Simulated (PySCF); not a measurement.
**Computed NMR parameters against published values**

Atoms are numbered as in `[O:1]=[N+:2]([O-:3])[c:4]1[cH:5][cH:6][cH:7][s:8]1`; H(Xn) means a hydrogen on atom n.

Published estimates (parent shift plus substituent increments) and measurements: δ ¹H H(C5) 7.78; H(C7) 7.50; H(C6) 6.93 ppm (estimated from measurements, as parent shift plus tabulated substituent increment; solution, not stated per compound (mostly CDCl3 or CCl4); Pretsch, Buehlmann, Badertscher, Structure Determination of Organic Compounds, 4th ed. (2009)).

All values are calculated (PySCF 2.14.0 with density-fitted response routines): structure optimised with PBE0-D3(BJ)/def2-TZVP, KT3/pcSseg-2 with gauge-including orbitals. Relativity neglected, isolated molecule, one computed conformer, equivalent nuclei averaged.

**Question.** Set the calculated values beside the experiment.

**Answer.** 
Reference values: estimated from measurements, as parent shift plus tabulated substituent increment (solution, not stated per compound (mostly CDCl3 or CCl4); Pretsch, Buehlmann, Badertscher, Structure Determination of Organic Compounds, 4th ed. (2009)).
| atoms | quantity | reference | computed | computed, scaled |
| --- | --- | --- | --- | --- |
| H(C5) | δ ¹H | 7.78 | 7.94 | 7.77 |
| H(C7) | δ ¹H | 7.50 | 7.34 | 7.18 |
| H(C6) | δ ¹H | 6.93 | 7.10 | 6.95 |

Computed shifts are σ(ref) − σ with the named reference compound (TMS for H and C) calculated as an isolated molecule at the same level. The measured values may be among those fitted. Expected solution values come from regression of measured δ (H and C: mostly CDCl3, vs TMS) on computed σ: ¹H: δ = 30.77 − 0.971σ (rms 0.14 ppm, 293 shifts, 0.16 ppm with the 4 outliers that the fit left out). Occasional misses reach two or three times the rms, and more in compound classes unlike the fitted ones.

**Question.** How far are the unscaled ¹H shifts from the references?

**Answer.** Mean signed difference +0.06 ppm, mean absolute 0.16 ppm over 3 comparisons; the largest is +0.17 ppm at H(C6) (hydrogen on an aromatic CH).

Time and hardware: the KT3/pcSseg-2 NMR shielding run behind this (11 atoms in its input) took 61 s (wall time) on one thread of Arm Neoverse V2, with a peak memory of 1.2 GiB. The host was shared with other jobs.
